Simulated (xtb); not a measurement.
silylmethoxysilane (CH8OSi2), SMILES [SiH3]CO[SiH3]. All values are semi-empirical tight-binding results from xtb (GFN2-xTB unless named), good for trends rather than for accurate numbers. Geometry: GFN2-xTB. The values are those of a single conformer.

Optimised geometry:

Bonded distances (Å): Si1–C2 1.911, Si1–H5 1.464, Si1–H6 1.461, Si1–H7 1.463, C2–O3 1.406, C2–H8 1.095, C2–H9 1.096, O3–Si4 1.614, Si4–H10 1.468, Si4–H11 1.453, Si4–H12 1.468. Angles (°): C2–Si1–H5 106.7, C2–Si1–H6 108.9, C2–Si1–H7 109.3, H5–Si1–H6 111.2, H5–Si1–H7 110.1, H6–Si1–H7 110.4, Si1–C2–O3 112.0, Si1–C2–H8 110.3, Si1–C2–H9 111.0, O3–C2–H8 106.5, O3–C2–H9 109.9, H8–C2–H9 106.9, C2–O3–Si4 130.2, O3–Si4–H10 112.3, O3–Si4–H11 99.0, O3–Si4–H12 111.1, H10–Si4–H11 113.4, H10–Si4–H12 107.4, H11–Si4–H12 113.6.

Q: Estimate the properties. (The exact figures need the calculation; the answer reports its results.)

A: 
orbital gap: 5.35 eV
dipole moment: 1.21 D
zero-point energy: 49.5 kcal/mol
G − E(el) at 298.15 K (modified RRHO): 29.7 kcal/mol
static polarisability (D4 model): 78.0 bohr³
solvation energy, GFN2-xTB/ALPB(water): 0.8 kcal/mol
solvation energy, GFN2-xTB/ALPB(benzene): -2.1 kcal/mol

Q: Give the atomic charges and the Wiberg bond orders between heavy atoms. (Estimate from the structure and the level; the computed values follow.)

A: charges (e) Si1 0.44, C2 -0.02, O3 -0.39, Si4 0.50, H5 -0.09, H6 -0.07, H7 -0.08, H8 0.02, H9 0.00, H10 -0.11, H11 -0.10, H12 -0.11. Bond orders Si1–C2 0.87, C2–O3 0.99, O3–Si4 1.18.
